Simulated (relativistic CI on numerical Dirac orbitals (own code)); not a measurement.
# Line list: Forbidden lines, Hs⁶²⁺

Method of calculation: Dirac-Coulomb-Breit CI, separate exchange-only KLI orbitals for each configuration, a model potential for QED, unscaled Slater integrals (own radial code, finite nucleus).

CI space (outside the closed core [Ar] 3d10): 4s²4p⁶4d¹⁰, 4s²4p⁶4d⁹4f, 4s²4p⁵4d¹⁰4f, 4s4p⁶4d¹⁰4f, 4s²4p⁶4d⁹5s, 4s²4p⁶4d⁹5p, 4s²4p⁶4d⁹5d, 4s²4p⁵4d¹⁰5s, 4p⁶4d¹⁰4f², 4p⁶4d⁹4f³, 4p⁵4d¹⁰4f³, 4p⁶4d⁹4f²5s, 4p⁶4d⁹4f²5p, 4p⁶4d⁹4f²5d. Double excitations out of closed p, d and f shells are left out; levels of such configurations are missing from the list, as are those of other unlisted configurations, and high levels can miss mixing partners. These lack a partner that the ground configuration has and come out too high: 4s²4p⁵4d¹⁰5s.

```
λ vac (nm)                  Lower                  Upper  Type   A (s⁻¹)  E lower (Ry)  E upper (Ry)
   0.35036   4s²4p⁶4d⁹4f ³H°6 [8]   4p⁶4d⁹4f³ ³K°8 [158]    E2  1.93e+06        29.678       289.775
   0.35085  4s²4p⁶4d⁹4f ³F°4 [10]   4p⁶4d⁹4f³ ³H°6 [164]    E2  5.04e+06        30.341       290.073
   0.35101  4s²4p⁶4d⁹4f ³G°5 [11]   4p⁶4d⁹4f³ ³I°7 [165]    E2  5.61e+06        30.559       290.174
   0.35129   4s²4p⁶4d⁹4f ³H°6 [8]   4p⁶4d⁹4f³ ¹L°8 [138]    E2  2.39e+06        29.678       289.081
   0.35179   4s²4p⁶4d⁹4f ³H°6 [8]   4p⁶4d⁹4f³ ³L°8 [131]    E2  3.50e+06        29.678       288.716
   0.35257   4s²4p⁶4d⁹4f ³H°5 [4]    4p⁶4d⁹4f³ ³L°7 [93]    E2  4.64e+06        27.084       285.546
   0.35332   4s²4p⁶4d⁹4f ³G°4 [7]    4p⁶4d⁹4f³ ³K°6 [94]    E2  3.70e+06        27.637       285.555
   0.97445     4s²4p⁶4d¹⁰ ¹S0 [1]   4s²4p⁶4d⁹5s ³D2 [35]    E2  6.55e+09         0.000        93.516
    1.0799     4s²4p⁶4d¹⁰ ¹S0 [1]   4s²4p⁶4d⁹5s ¹D2 [31]    E2  7.06e+09         0.000        84.383
    1.3998  4s²4p⁶4d⁹4f ³H°4 [14]  4s²4p⁶4d⁹5p ³F°2 [36]    E2  1.55e+09        36.085       101.184
    9.6296   4s²4p⁶4d⁹4f ³F°3 [6]  4s²4p⁶4d⁹4f ³G°3 [16]    M1  4.77e+06        27.570        37.033
    9.6516   4s²4p⁶4d⁹4f ³H°6 [8]  4s²4p⁶4d⁹4f ³H°5 [18]    M1  1.32e+07        29.678        39.120
    9.6978   4s²4p⁶4d⁹4f ³G°4 [7]  4s²4p⁶4d⁹4f ³G°3 [16]    M1  1.06e+07        27.637        37.033
    9.8016  4s²4p⁶4d⁹4f ³F°4 [10]  4s²4p⁶4d⁹4f ³G°4 [20]    M1  5.40e+06        30.341        39.639
    9.9450  4s²4p⁶4d⁹4f ³F°4 [10]  4s²4p⁶4d⁹4f ³F°3 [19]    M1  6.36e+06        30.341        39.505
    9.9511   4s²4p⁶4d⁹4f ³D°2 [5]  4s²4p⁶4d⁹4f ³F°2 [15]    M1  6.23e+06        27.226        36.383
    10.037  4s²4p⁶4d⁹4f ³G°5 [11]  4s²4p⁶4d⁹4f ³G°4 [20]    M1  9.25e+06        30.559        39.639
    10.124   4s²4p⁶4d⁹4f ³H°5 [4]  4s²4p⁶4d⁹4f ³H°4 [14]    M1  1.25e+07        27.084        36.085
    10.287  4s²4p⁶4d⁹4f ³D°3 [12]  4s²4p⁶4d⁹4f ³F°3 [19]    M1  6.35e+06        30.646        39.505
    10.340   4s²4p⁶4d⁹4f ³F°3 [6]  4s²4p⁶4d⁹4f ³F°2 [15]    M1  7.22e+06        27.570        36.383
```

Terms are leading LS components. Brackets give the number of a level in order of energy, since labels repeat. The list gives strong lines, with weight on those to low levels, among the lowest 200 of 2548 levels, so that lines to higher ones, which can be the strongest, are missing. Levels whose partners in the same complex of configurations lie outside the list can be far off, and so can their lines. Rates are taken at the computed energies, electric ones in the length gauge.

At this charge energies of transitions that change n are usually good to better than 1 %, and those within a shell (Δn = 0) to a few per cent.

LS names give the leading component of a level, which can be under half, so a name can repeat, a term be missing and a line seem to break the LS rules.

Cost: the calculation behind this took 3.4 s on one thread of Arm Neoverse N1. The host was shared, so the time is rough.
